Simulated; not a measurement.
Results of a calculation; reference values are marked as such.
Kinetic energies: the exact non-interacting value of the Kohn-Sham orbitals and orbital-free approximations, in hartree. Species: Ba45+ [Ne] 3s1; As26+ [He] 2s2 2p3; Ra [Rn] 7s2; Cd [Kr] 4d10 5s2; Mo [Kr] 4d5 5s1. Level of theory: non-relativistic Kohn-Sham, exchange-only LDA, spin-polarised, spherical densities, point nucleus (a radial shooting solver on a logarithmic mesh with Libxc functionals). Every spin shell is full or empty, so the densities are truly spherical. Functionals are evaluated on that one density, not self-consistently.

functional        Ba45+    As26+       Ra       Cd       Mo
exact           5917.43  1627.13  23079.5  5457.82  3969.33
Thomas-Fermi     5546.8   1496.8    22050   5165.6   3748.0
von Weizsacker   3232.5   1112.1   7907.3   2296.4   1746.5
TF + vW/9        5906.0   1620.4    22928   5420.7   3942.0
LC94             5945.9   1627.0    23088   5461.6   3972.0
APBEK            5950.5   1627.8    23093   5464.7   3974.6
Perdew 92        5906.7   1620.6    22930   5421.2   3942.4
LKT              7544.6   2223.9    26621   6519.8   4783.2
PG1              7238.1   2126.8    25838   6292.5   4610.6

Time and hardware: 5 timed runs behind this took 0.08 to 0.31 s of wall time each (median 0.22 s), on one thread (processor not recorded).
